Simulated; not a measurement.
Results of a calculation; reference values are marked as such.
All-electron atom: Ra2+ in [Rn].

Level of theory: Dirac Kohn-Sham, OLYP, spin-unpolarised, spherical densities, finite nucleus; Fermi nuclear charge, rms radius 5.7211 fm (a radial shooting solver on a logarithmic mesh with Libxc functionals).

Energy parts (hartree):
part                       energy
total                 -25046.4479
kinetic                29967.0236
electron-nucleus      -63983.2640
Hartree                 9419.5681
exchange-correlation    -449.7756

Orbitals (lengths in bohr, moments of r in powers of bohr):
orbital  occ.  eigenvalue (hartree)       <r^4>
1s1/2       2             -3818.397   2.479e-07
2s1/2       2             -701.7840  0.00003437
2p1/2       2             -676.2734  0.00001988
2p3/2       4             -563.3000  0.00003507
3s1/2       2             -174.4642    0.001227
3p1/2       2             -162.7705    0.001048
3p3/2       4             -137.0469    0.001587
3d3/2       4             -118.0518    0.001017
3d5/2       6             -112.7099    0.001148
4s1/2       2             -43.15287     0.02560
4p1/2       2             -37.93837     0.02637
4p3/2       4             -31.38165     0.03877
4d3/2       4             -22.94014     0.04204
4d5/2       6             -21.72022     0.04691
4f5/2       6             -10.65700     0.05578
4f7/2       8             -10.35313     0.05895
5s1/2       2              -9.34003      0.5068
5p1/2       2              -7.39530      0.6301
5p3/2       4              -5.95292      0.9435
5d3/2       4              -3.12186       1.826
5d5/2       6              -2.91633       2.075
6s1/2       2              -1.72869       13.95
6p1/2       2              -1.20936       23.96
6p3/2       4              -0.99456       38.63

The highest occupied level is 6p3/2 at -27.063 eV. Summed over all electrons, <r^2> = 57.47 bohr^2, which gives a Langevin (diamagnetic) susceptibility term of -45.5 x 10^-6 cm^3/mol. The density falls to 0.001 e/bohr^3 at r = 3.93 bohr.

Cost: the run behind this needed 0.18 s (wall time) on one thread (processor not recorded).
